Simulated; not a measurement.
Hf2+, 70 electrons, occupied as [Kr] 4d10 4f14 5s1 5p6 5d2 6d1 (not the ground configuration). All-electron calculation, scalar-relativistic Kohn-Sham, PBE, spin-unpolarised, spherical densities, finite nucleus; Fermi nuclear charge, rms radius 5.347 fm. Program: a radial shooting solver on a logarithmic mesh with Libxc functionals.

Unscreened Slater integrals over Kohn-Sham orbitals (eV). Empty in this configuration: 6s.

F0(6d,6d): 4.6976
F2(6d,6d): 2.5712
F4(6d,6d): 1.7671
F0(6d,5d): 5.9605
F2(6d,5d): 1.4374
F4(6d,5d): 0.66145
G0(6d,5d): 0.38098
G2(6d,5d): 0.48254
G4(6d,5d): 0.39052
F0(6d,4f): 6.4232
F2(6d,4f): 0.57592
F4(6d,4f): 0.24374
G1(6d,4f): 0.19276
G3(6d,4f): 0.17665
G5(6d,4f): 0.13982
F0(6d,5p): 6.1940
F2(6d,5p): 1.1108
G1(6d,5p): 0.75163
G3(6d,5p): 0.50851
F0(6d,6s): 5.6376
G2(6d,6s): 0.82455
F0(5d,5d): 12.995
F2(5d,5d): 6.7745
F4(5d,5d): 4.4701
F0(5d,4f): 16.702
F2(5d,4f): 3.9675
F4(5d,4f): 1.8966
G1(5d,4f): 1.7107
G3(5d,4f): 1.4244
G5(5d,4f): 1.0936
F0(5d,5p): 15.037
F2(5d,5p): 7.2714
G1(5d,5p): 8.5457
G3(5d,5p): 5.2714
F0(5d,6s): 10.005
G2(5d,6s): 2.8383
F0(4f,4f): 37.903
F2(4f,4f): 18.029
F4(4f,4f): 11.314
F6(4f,4f): 8.1399
F0(4f,5p): 22.740
F2(4f,5p): 7.4684
G2(4f,5p): 3.5814
G4(4f,5p): 2.8210
F0(4f,6s): 11.412
G3(4f,6s): 0.43459
F0(5p,5p): 18.739
F2(5p,5p): 10.118
F0(5p,6s): 10.711
G1(5p,6s): 0.94914
F0(6s,6s): 8.7211

Derived for the open shells (J is the average intra-shell exchange parameter used in DFT+U). 5d: Racah B = F2/49 - 5 F4/441 = 0.08757 eV, C = 35 F4/441 = 0.3548 eV, C/B = 4.05, F4/F2 = 0.660, J = (F2 + F4)/14 = 0.8032 eV. 6d: Racah B = F2/49 - 5 F4/441 = 0.03244 eV, C = 35 F4/441 = 0.1402 eV, C/B = 4.32, F4/F2 = 0.687, J = (F2 + F4)/14 = 0.3099 eV.

The calculation behind this took 0.17 s (wall time) on one thread (processor not recorded).
